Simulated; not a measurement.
Reactions of CH6GeS2 (`[CH3][GeH2][S]S`).

Program: an electronic-structure code. Geometries: PBE0-D4/def2-TZVP. ΔE: electronic, gas phase. CCSD(T)/CBS adds triple-zeta CCSD(T) − MP2 to the extrapolated MP2 energy (def2 sets, frozen cores). This one scheme is used for every species. Functionals use def2-TZVPP. No spin–orbit coupling; open shells (•) take unrestricted orbitals. For Ge outer-core shells are correlated without core-valence functions, which leaves a few kJ/mol of doubt a bond. Scalar relativity is left out up to krypton. One conformer a species, not always the lowest.

```json
{"reaction": "`[CH3][GeH2][S]S` → `SC[S][GeH3]`", "PBE0-D4 (kJ/mol)": "66", "r2SCAN-D4 (kJ/mol)": "68", "CCSD/CBS(def2) (kJ/mol)": "64", "B2PLYP (kJ/mol)": "66"}
{"reaction": "`[CH3][GeH2][S]S` + `[SiH3]P` → `[CH3][GeH2][SiH2]P` + `SS`", "PBE0-D4 (kJ/mol)": "30", "r2SCAN-D4 (kJ/mol)": "34", "CCSD/CBS(def2) (kJ/mol)": "34", "B2PLYP (kJ/mol)": "38"}
{"reaction": "`[CH3][GeH2][S]S` + `C[SiH](N)S` → `CN[SiH](C)S` + `S[S][GeH3]`", "PBE0-D4 (kJ/mol)": "75", "r2SCAN-D4 (kJ/mol)": "78", "CCSD/CBS(def2) (kJ/mol)": "80", "B2PLYP (kJ/mol)": "77"}
{"reaction": "`[CH3][GeH2][S]S` → `[CH2]` (triplet) + `S[S][GeH3]`", "PBE0-D4 (kJ/mol)": "469", "r2SCAN-D4 (kJ/mol)": "450", "CCSD/CBS(def2) (kJ/mol)": "463", "B2PLYP (kJ/mol)": "462"}
{"reaction": "`[CH3][GeH2][S]S` → `[CH3][GeH2][S]`• + `[SH]`•", "PBE0-D4 (kJ/mol)": "281", "r2SCAN-D4 (kJ/mol)": "271", "CCSD/CBS(def2) (kJ/mol)": "266", "B2PLYP (kJ/mol)": "260"}
{"reaction": "`[CH3][GeH2][S]S` → `[CH3][GeH]` + `SS`", "PBE0-D4 (kJ/mol)": "227", "r2SCAN-D4 (kJ/mol)": "232", "CCSD/CBS(def2) (kJ/mol)": "213", "B2PLYP (kJ/mol)": "208"}
{"reaction": "`[CH3][GeH2][S]S` + `N=CO` → `[CH3][GeH2]/[N]=C\\O` + `SS`", "PBE0-D4 (kJ/mol)": "60", "r2SCAN-D4 (kJ/mol)": "57", "CCSD/CBS(def2) (kJ/mol)": "55", "B2PLYP (kJ/mol)": "53"}
{"reaction": "`[CH3][GeH2][S]S` + H–F → `[CH3][GeH2][F]` + `SS`", "PBE0-D4 (kJ/mol)": "-4", "r2SCAN-D4 (kJ/mol)": "-14", "CCSD/CBS(def2) (kJ/mol)": "-10", "B2PLYP (kJ/mol)": "-20"}
{"reaction": "`[CH3][GeH2][S]S` + `C=N` → `C=[N][GeH2][CH3]` + `SS`", "PBE0-D4 (kJ/mol)": "55", "r2SCAN-D4 (kJ/mol)": "51", "CCSD/CBS(def2) (kJ/mol)": "49", "B2PLYP (kJ/mol)": "46"}
{"reaction": "`[CH3][GeH2][S]S` + H₂O → `[OH][GeH2][S]S` + CH₄", "PBE0-D4 (kJ/mol)": "-40", "r2SCAN-D4 (kJ/mol)": "-49", "CCSD/CBS(def2) (kJ/mol)": "-39", "B2PLYP (kJ/mol)": "-50"}
```

Task: Give the CCSD(T)/CBS values in the same order. (Best estimate.)

Result: Computed: 64, 35, 81, 475, 282, 219, 55, -5, 51, -39 kJ/mol.

Largest T1 diagnostic: 0.014, for `N=CO`.

Wall times of runs on species here (2 to 14 atoms): PBE0-D4/def2-TZVPP single point (21 runs), 0.15 to 23 s each; r2SCAN-D4/def2-TZVPP single point (21 runs), 0.45 to 25 s each; PBE0-D4/def2-TZVP relaxation (21 runs), 0.76 s to 2.2 min each; PBE0-D4/def2-TZVP vibrational analysis (16 runs), 0.8 s to 4.4 min each; CCSD(T)/def2-TZVPP single point (21 runs), 0.25 s to 14 min each. They ran on 2 to 4 threads of various AMD EPYC, Arm Neoverse and Intel Xeon processors (where recorded). Some hosts were shared with other jobs. The program was a development build.
